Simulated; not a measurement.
Born–Oppenheimer molecular dynamics of FH$_{6}$NOSi (10 atoms, charge 0, multiplicity 1). It starts at the highest image of a converged band, a first-order saddle point between two minima.

Method: RHF/def2-SVP.

```json
{
 "ensemble": "NVE (velocity Verlet)",
 "time step": "0.5 fs",
 "steps asked": "200",
 "starting velocities drawn for": "300 K",
 "seed": "6501"
}
```

Frames 2.5 fs apart, positions in Å, forces in eV/Å.

Velocities at 10 fs (Å/ps):

```
Si -0.53 -2.08 0.18
O -0.89 0.42 -1.87
H 22.08 5.23 14.18
H -9.66 1.87 2.46
H 0.42 6.42 1.31
F 1.55 1.22 1.39
N -0.69 -1.99 -1.77
H -1.49 0.42 -9.17
H 10.14 -0.77 -13.16
H -12.38 42.95 27.43
```

```xyz
10
Properties=species:S:1:pos:R:3:forces:R:3 time_fs=10 energy_less_start_eV=0.081 T=222
Si 0.144 -0.269 0.019 0.70 -3.08 -1.07
O 0.271 0.155 1.910 0.20 1.86 0.30
H -0.168 0.563 2.618 -0.67 0.32 0.78
H 1.188 0.703 -0.162 0.07 0.81 -0.23
H -1.326 -0.181 0.120 0.15 0.39 0.04
F 0.197 -0.970 -1.470 -0.31 0.48 -0.59
N 0.851 -1.800 0.855 0.43 0.32 0.06
H 0.331 -2.647 0.740 -0.11 -0.15 -0.30
H 1.842 -2.030 0.744 -0.83 0.36 -0.28
H 0.540 -0.773 1.955 0.37 -1.31 1.29
10
Properties=species:S:1:pos:R:3:forces:R:3 time_fs=12.5 energy_less_start_eV=-0.048 T=346
Si 0.144 -0.278 0.018 0.92 -2.92 -0.86
O 0.268 0.161 1.907 -0.70 2.82 2.15
H -0.127 0.583 2.665 -0.03 -0.02 -0.61
H 1.166 0.732 -0.162 -0.04 0.60 -0.19
H -1.321 -0.153 0.124 0.09 0.31 0.02
F 0.200 -0.966 -1.468 -0.33 0.38 -0.79
N 0.851 -1.804 0.851 0.09 0.27 -0.01
H 0.325 -2.650 0.707 0.09 0.03 -0.29
H 1.837 -2.021 0.704 -0.72 0.24 -0.24
H 0.529 -0.730 2.063 0.62 -1.73 0.82
10
Properties=species:S:1:pos:R:3:forces:R:3 time_fs=15 energy_less_start_eV=-0.117 T=414
Si 0.145 -0.293 0.015 1.23 -1.78 -0.38
O 0.263 0.176 1.911 0.58 -1.46 3.88
H -0.093 0.605 2.684 -0.22 0.46 -0.75
H 1.141 0.794 -0.174 -0.42 -0.09 -0.08
H -1.310 -0.108 0.129 0.03 0.14 -0.03
F 0.202 -0.961 -1.468 -0.29 0.17 -0.99
N 0.850 -1.808 0.846 -1.60 0.43 0.27
H 0.324 -2.651 0.658 0.21 0.23 -0.20
H 1.798 -1.999 0.648 0.93 -0.16 -0.46
H 0.547 -0.765 2.210 -0.45 2.06 -1.26
10
Properties=species:S:1:pos:R:3:forces:R:3 time_fs=17.5 energy_less_start_eV=-0.293 T=583
Si 0.149 -0.311 0.012 1.12 -0.79 -0.18
O 0.261 0.187 1.930 0.91 -1.57 2.86
H -0.073 0.657 2.664 -0.63 1.09 0.16
H 1.091 0.852 -0.190 -0.49 -0.56 0.05
H -1.297 -0.054 0.133 0.04 -0.07 -0.03
F 0.204 -0.955 -1.471 -0.26 -0.03 -1.20
N 0.844 -1.809 0.843 -0.28 0.48 -0.21
H 0.334 -2.640 0.597 0.00 -0.02 -0.16
H 1.798 -1.983 0.568 -0.06 0.03 -0.09
H 0.544 -0.699 2.292 -0.34 1.44 -1.20
10
Properties=species:S:1:pos:R:3:forces:R:3 time_fs=20 energy_less_start_eV=-0.342 T=633
Si 0.156 -0.332 0.008 0.49 -0.13 -0.02
O 0.260 0.195 1.959 -1.34 4.44 0.71
H -0.084 0.763 2.643 0.02 0.00 -0.66
H 1.014 0.879 -0.204 -0.12 -0.53 0.11
H -1.281 -0.005 0.135 0.06 -0.30 -0.01
F 0.204 -0.950 -1.478 -0.22 -0.23 -1.36
N 0.836 -1.808 0.838 0.95 0.25 -0.92
H 0.344 -2.630 0.527 -0.12 -0.02 0.00
H 1.797 -1.965 0.483 -1.04 0.22 0.48
H 0.531 -0.577 2.320 1.31 -3.70 1.67
10
Properties=species:S:1:pos:R:3:forces:R:3 time_fs=22.5 energy_less_start_eV=-0.508 T=789
Si 0.163 -0.352 0.005 -0.43 0.34 0.32
O 0.257 0.214 1.992 0.24 0.08 1.89
H -0.098 0.873 2.590 0.26 -0.58 -0.38
H 0.932 0.876 -0.211 0.51 -0.08 0.09
H -1.263 0.027 0.136 -0.01 -0.51 0.02
F 0.204 -0.945 -1.489 -0.15 -0.43 -1.39
N 0.832 -1.806 0.830 -0.17 -0.09 -0.86
H 0.348 -2.619 0.458 -0.08 0.23 0.32
H 1.745 -1.936 0.423 0.32 0.01 0.24
H 0.571 -0.605 2.413 -0.50 1.03 -0.24
10
Properties=species:S:1:pos:R:3:forces:R:3 time_fs=25 energy_less_start_eV=-0.365 T=655
Si 0.170 -0.372 0.001 -1.01 0.64 0.33
O 0.254 0.236 2.031 1.32 -2.40 1.13
H -0.099 0.955 2.518 -0.07 0.05 0.74
H 0.879 0.868 -0.213 0.91 0.26 0.08
H -1.245 0.029 0.139 -0.16 -0.59 0.07
F 0.203 -0.942 -1.505 -0.09 -0.49 -1.26
N 0.827 -1.805 0.818 -0.63 -0.05 -0.56
H 0.347 -2.596 0.407 -0.20 0.01 0.40
H 1.710 -1.906 0.377 1.17 -0.17 0.03
H 0.591 -0.597 2.503 -1.25 2.74 -0.96
10
Properties=species:S:1:pos:R:3:forces:R:3 time_fs=27.5 energy_less_start_eV=-0.450 T=735
Si 0.174 -0.391 -0.001 -0.93 1.11 -0.17
O 0.254 0.250 2.074 -1.00 2.93 -2.00
H -0.099 1.030 2.483 0.29 -0.65 0.54
H 0.878 0.872 -0.209 0.74 -0.02 0.18
H -1.237 -0.004 0.146 -0.25 -0.52 0.14
F 0.203 -0.940 -1.524 -0.08 -0.37 -0.96
N 0.820 -1.804 0.804 1.07 -0.05 -0.97
H 0.334 -2.574 0.378 -0.22 -0.36 0.25
H 1.732 -1.885 0.338 -0.31 -0.18 0.76
H 0.551 -0.457 2.555 0.70 -1.91 2.22
10
Properties=species:S:1:pos:R:3:forces:R:3 time_fs=30 energy_less_start_eV=-0.641 T=917
Si 0.176 -0.407 -0.004 -0.67 1.61 -0.74
O 0.252 0.273 2.111 -0.12 0.69 -0.43
H -0.085 1.074 2.482 0.13 -0.26 0.50
H 0.919 0.873 -0.195 0.27 -0.53 0.26
H -1.243 -0.067 0.161 -0.18 -0.36 0.14
F 0.202 -0.939 -1.547 -0.09 -0.15 -0.55
N 0.817 -1.803 0.786 1.12 -0.46 -0.76
H 0.310 -2.570 0.365 0.12 -0.20 0.30
H 1.743 -1.876 0.341 -0.52 -0.33 0.73
H 0.535 -0.391 2.714 -0.06 -0.02 0.54
10
Properties=species:S:1:pos:R:3:forces:R:3 time_fs=32.5 energy_less_start_eV=-0.602 T=884
Si 0.177 -0.419 -0.009 -0.54 1.50 -1.23
O 0.250 0.299 2.147 1.08 -2.21 2.96
H -0.063 1.104 2.511 -0.14 0.42 0.36
H 0.977 0.845 -0.165 -0.11 -0.66 0.24
H -1.259 -0.151 0.184 0.03 -0.15 0.09
F 0.200 -0.939 -1.571 -0.12 0.12 -0.13
N 0.819 -1.804 0.764 -0.45 -0.70 0.18
H 0.292 -2.578 0.370 0.36 -0.03 0.33
H 1.732 -1.886 0.383 0.91 -0.51 -0.01
H 0.520 -0.336 2.903 -1.02 2.22 -2.78
10
Properties=species:S:1:pos:R:3:forces:R:3 time_fs=35 energy_less_start_eV=-0.812 T=1082
Si 0.177 -0.429 -0.016 -0.48 0.60 -1.62
O 0.251 0.319 2.192 -0.53 1.78 0.70
H -0.048 1.151 2.556 0.09 -0.25 -0.59
H 1.029 0.781 -0.121 -0.19 -0.25 0.15
H -1.272 -0.244 0.213 0.23 0.10 0.03
F 0.198 -0.938 -1.596 -0.20 0.41 0.22
N 0.819 -1.808 0.743 0.28 -0.61 0.47
H 0.294 -2.590 0.394 0.15 -0.35 0.12
H 1.763 -1.926 0.429 0.31 -0.34 0.11
H 0.454 -0.174 2.956 0.35 -1.09 0.41
10
Properties=species:S:1:pos:R:3:forces:R:3 time_fs=37.5 energy_less_start_eV=-0.749 T=1023
Si 0.176 -0.438 -0.026 -0.41 -0.65 -1.77
O 0.249 0.344 2.239 -0.70 2.29 -0.51
H -0.029 1.190 2.570 -0.09 0.24 -0.74
H 1.072 0.702 -0.069 -0.04 0.42 0.02
H -1.274 -0.332 0.243 0.24 0.34 -0.05
F 0.196 -0.936 -1.620 -0.27 0.67 0.48
N 0.821 -1.815 0.724 1.65 -1.05 0.38
H 0.305 -2.621 0.426 0.03 -0.30 0.09
H 1.808 -1.984 0.483 -1.10 0.14 0.36
H 0.406 -0.070 3.036 0.68 -2.10 1.73
```

Of the whole run (100 fs, mean temperature of the second half 1159 K): The conserved energy stayed within 0.33 meV per atom of its start (net change 0.036 meV per atom), so the integration is sound. The kinetic energy rose, since the run started high on the potential surface and went downhill. It ends in pieces (FH4NSi + H2O), so much of that is their flight and rotation, not heat. A run of 0.1 ps of so small a system gives no equilibrium averages. The orbitals stay closed-shell, which can raise the energy where a bond breaks towards radicals; this wasn't checked here.

The run took 4 min on 1 thread of Arm Neoverse V2 (shared host), peak memory 0.15 GiB.
